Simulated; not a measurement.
Consider the redistribution: `[CH3][Zn][Se]C(F)(F)F` + `C[SiH2]Cl` → `[CH3][Zn][SiH2]Cl` + `C[Se]C(F)(F)F`.

Calculated with an electronic-structure code (gas phase, PBE0-D4/def2-TZVP geometries, no zero-point term in ΔE). CCSD(T)/CBS is the MP2 limit (def2-TZVPP, def2-QZVPP) plus CCSD(T) − MP2 in def2-TZVPP, frozen cores. DFT in def2-TZVPP. For Se outer-core shells are correlated without core-valence functions, which leaves a few kJ/mol of doubt a bond. Scalar relativity is left out up to krypton. Each species was taken in one conformer, which may not be the lowest.

| level | ΔE (kJ/mol) |
| --- | --- |
| B97M-V | 140.0 |
| CCSD/CBS(def2) | 150.4 |

What does CCSD(T)/CBS give? (An estimate is asked.)

Computed: +148.5 kJ/mol. The listed levels differ from it by -8.5, 1.9 kJ/mol.

Largest T1 diagnostic among the species: 0.013.

From BLYP to BHLYP (50 % exact exchange), in def2-TZVPP and without D4, ΔE moves by +19.0 kJ/mol. In def2-TZVPP, CCSD(T) changes the Hartree–Fock value by −17.4 kJ/mol (the triples alone add −2.0 kJ/mol) and MP2 by −10.5 kJ/mol. Leaving LDA and LC-ωPBE aside and taking each functional with its dispersion term where it has one, the values, not all of them listed here, spread over 23.1 kJ/mol, from revPBE-D4 to BHLYP-D4. LDA lies +6.2 kJ/mol from PBE without D4.

Wall-clock times of runs on species here (8 to 10 atoms): revPBE-D4/def2-TZVPP single point (4 runs), 2 to 6 s each; CCSD(T)/def2-TZVPP single point (2 runs), 33 s to 5.6 min each. They ran on 2 to 4 threads of Arm Neoverse V2 or virtual AMD Turin (where recorded). Some hosts were shared, and the program was a development build.
